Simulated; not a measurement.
PBE against B3LYP (VWN5) for AlCl2, multiplicity 2. Each level is taken at its own relaxed geometries (where no basis is named, def2-TZVP; DFT functionals carry a dispersion term only where D3 is named).

The structure compared is the lowest at B3LYP (VWN5) among those that both levels reach and that pass the checks made (modes over 15 cm⁻¹, clear bonding, no singlet with degenerate open orbitals and, where defined, T1 under 0.022 for singlets or 0.03 for open shells and <S²> within 0.1 of the pure value). Its geometry at B3LYP (VWN5):

```xyz
3

Al     0.7264     0.0000     0.0000
Cl    -0.3393     0.0000     1.8284
Cl    -0.3393     0.0000    -1.8284
```
Charge 0, spin multiplicity 2.

```csv
quantity,PBE,B3LYP (VWN5),PBE − B3LYP (VWN5)
mean Cl–Al bond (Å),2.121,2.116,+0.004
highest mode (cm⁻¹),551,555,-4
harmonic zero-point energy (kcal/mol),1.61,1.63,-0.02
```

The ab initio and DFT runs are unrestricted. Only some starts were tried; other isomers or loose complexes may lie lower. Modes are matched by rank, not by symmetry. 

B3LYP (VWN5) is itself an approximate functional, so these are differences between two approximations. Differences are taken before rounding.
Like structures have the same bonds, angles within 12° and torsions within 30°; open shells and d-metal species must also agree within 0.045 Å and 12 % in the top mode, and such a diatomic may not be both longer by over 0.015 Å and stiffer by over 3 % at one level, to screen out the grossest mismatches of electronic state.
Bonds are judged by distance (1.2 times the sum of covalent radii, 1.32 for bridging hydrogen, 1.5 where pieces are held stiffly; atoms across a flat four-ring of two O, N, S or halogen bridges, and doubly bridged s-block atoms, are not joined).
